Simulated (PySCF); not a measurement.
BCl$_{2}$, charge +1, singlet, geometry from GFN2-xTB (a state made from the parent by changing its charge); PySCF with HF/pcseg-1.

A correct input:

The PySCF input:
```python
from pyscf import gto, scf

mol = gto.Mole()
mol.atom = '''
    Cl   -0.000000   -0.000000   -1.571527
    B     0.000000    0.000000    0.000000
    Cl    0.000000    0.000000    1.571527
'''
mol.basis = 'pcseg-1'
mol.charge = 1
mol.spin = 0
mol.verbose = 5
mol.build()

mf = scf.RHF(mol)
mf.kernel()
```

It converges to -943.35071 Eh.

Edit:
```diff
 mol.atom = '''
-    Cl   -0.000000   -0.000000   -1.571527
-    B     0.000000    0.000000    0.000000
-    Cl    0.000000    0.000000    1.571527
+Cl   -0.00000000   -0.00000000   -1.57152695
+Bx     0.00000000    0.00000000    0.00000000
+Cl    0.00000000    0.00000000    1.57152695
 '''
```

Task: What happens when this is run?

Result: The element symbol of atom 2 was typed as Bx. The program stops before any SCF cycle: `RuntimeError: Unsupported atom symbol BX`.

Edit:
```diff
 mf = scf.RHF(mol)
-mf.kernel()
+mf.kernel
+print('E =', mf.e_tot)
```

Task: What happens when this is run?

Result: mf.kernel was named but not called. No SCF is run; the script ends without an error and prints an energy of 0.

Edit:
```diff
 mf = scf.RHF(mol)
+mf.max_cycles = 200
+mf.conv_tol = 1e-2
 mf.kernel()
```

Task: What happens when this is run?

Result: mf.max_cycles is no attribute (max_cycle is), and conv_tol is loose. The run ends without an error and gives nearly the same energy, 2.7 µEh from the correct input's -943.35071 Eh.

Edit:
```diff
 mol.atom = '''
-    Cl   -0.000000   -0.000000   -1.571527
-    B     0.000000    0.000000    0.000000
-    Cl    0.000000    0.000000    1.571527
+Cl   -0.00000000   -0.00000000   -1.57152695
+B     0.00000000    0.00000000
+Cl    0.00000000    0.00000000    1.57152695
 '''
```

Task: What does the program do after this edit?

Result: The z coordinate of atom 2 was lost. The program stops before any SCF cycle: `ValueError: Coordinates error in B     0.00000000    0.00000000`.
